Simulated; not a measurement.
A set of 12 reactions (substitution), with CCSD(T)/CBS values in kJ/mol:

| reaction | ΔE |
| --- | --- |
| `CC(C)Cc1ccccc1` + `N=O` → `O=Nc1ccccc1` + `CC(C)C` | -21.4 |
| `C[SiH2]C(O)F` + `CC(N)F` → `CNC(C)F` + `OC(F)[SiH3]` | 76.6 |
| `C[O][GeH2][I]` + `N[SiH](S)Cl` → `CN[SiH](S)Cl` + `[OH][GeH2][I]` | -25.1 |
| `C[SiH2]OCO` + `[OH][Mg][O][SiH3]` → `C[O][Mg][O][SiH3]` + `OCO[SiH3]` | 115.8 |
| `CC(C)B(F)F` + `C=N[SiH2]N` → `C=N[SiH2]NC` + `CCB(F)F` | 36.1 |
| `C=C(F)SC` + HCl → `C=C(F)Cl` + CH₃SH | 33.1 |
| `CC(=N)[SeH]` + `O[Si]([SiH3])(Cl)Cl` → `CO[Si]([SiH3])(Cl)Cl` + `N=C[SeH]` | 80.4 |
| `C=C(C)Cl` + `CNCS` → `CNCSC` + `C=CCl` | 16.9 |
| `BC(C)[SiH2]S` + `O[SiH3]` → `BC(C)O[SiH3]` + `[SiH3]S` | 104.3 |
| `C[SiH2]OCO` + `CC(O)F` → `CC(F)OCO` + `C[SiH2]O` | -9.0 |
| `[BH2][GeH]([CH3])[F]` + `O[Si](O)(O)O` → `CO[Si](O)(O)O` + `[BH2][GeH2][F]` | 105.4 |
| `[GeH3][CH]1CO1` + H₂Se → `[SeH]C1CO1` + GeH₄ | 25.1 |

Gas-phase electronic energies from the program, PBE0-D4/def2-TZVP geometries. CBS: MP2 limit from def2 TZ/QZ plus the TZ coupled-cluster correction, frozen cores. This one scheme is used for every species. Functionals use def2-TZVPP. def2 core potentials past Kr. For Ge, I, Mg, Se outer-core shells are correlated without core-valence functions, which leaves a few kJ/mol of doubt a bond. Scalar relativity is left out up to krypton. Each species was taken in one conformer, which may not be the lowest.

Give the mean, mean absolute and largest difference (level minus CCSD(T)/CBS, kJ/mol) for: PBE-D4, r2SCAN-D4, PBE0-D4, ωB97M-V, B2PLYP, r2SCAN, HF/def2-TZVPP, SCS-MP2/def2-TZVPP, CCSD/def2-TZVPP, CCSD(T)/def2-TZVPP, HF/def2-QZVPP, SCS-MP2/def2-QZVPP, HF/CBS(def2), CCSD/CBS(def2). (Estimate.)

Computed: 
| level | mean | mean absolute | largest |
| --- | --- | --- | --- |
| PBE-D4 | -4.5 | 5.3 | -20.7 |
| r2SCAN-D4 | -3.0 | 3.8 | -23.6 |
| PBE0-D4 | -2.8 | 3.5 | -12.1 |
| ωB97M-V | -1.9 | 2.5 | -5.4 |
| B2PLYP | -4.5 | 5.0 | -17.1 |
| r2SCAN | -3.4 | 4.3 | -27.5 |
| HF/def2-TZVPP | -9.2 | 11.4 | -32.3 |
| SCS-MP2/def2-TZVPP | -1.7 | 2.5 | -4.4 |
| CCSD/def2-TZVPP | -1.6 | 3.0 | -7.4 |
| CCSD(T)/def2-TZVPP | -1.1 | 1.8 | -3.4 |
| HF/def2-QZVPP | -9.6 | 11.8 | -32.5 |
| SCS-MP2/def2-QZVPP | -1.1 | 1.5 | -3.1 |
| HF/CBS(def2) | -9.6 | 11.9 | -32.5 |
| CCSD/CBS(def2) | -0.5 | 1.3 | -4.0 |

The largest T1 diagnostic in the set is 0.015, for `N=O` (customary mark 0.02).

CCSD(T)/CBS is a level of theory with its own doubt, and the functionals carry their triple-zeta basis error, so these figures describe this set and don't rank the functionals.

Wall times of runs on species here (2 to 24 atoms): PBE-D4/def2-TZVPP single point (47 runs), 0.25 to 15 s each on 2 to 4 threads, plus one NVIDIA H100 GPU for 3 of the runs; B97M-V/def2-TZVPP single point (38 runs), 0.7 to 44 s each on 2 to 4 threads, plus one NVIDIA H100 GPU for 2 of the runs; MP2/def2-QZVPP single point (39 runs), 4.3 to 59 s each on 2 to 4 threads, plus one NVIDIA H100 GPU for 4 of the runs; PBE0-D4/def2-TZVP vibrational analysis (36 runs), 1.5 s to 6.6 min each on 2 to 4 threads, plus one NVIDIA H100 GPU for one of the runs. They ran on various AMD EPYC, Arm Neoverse and Intel Xeon processors (where recorded). Some hosts and some GPUs were shared, and the program was a development build.
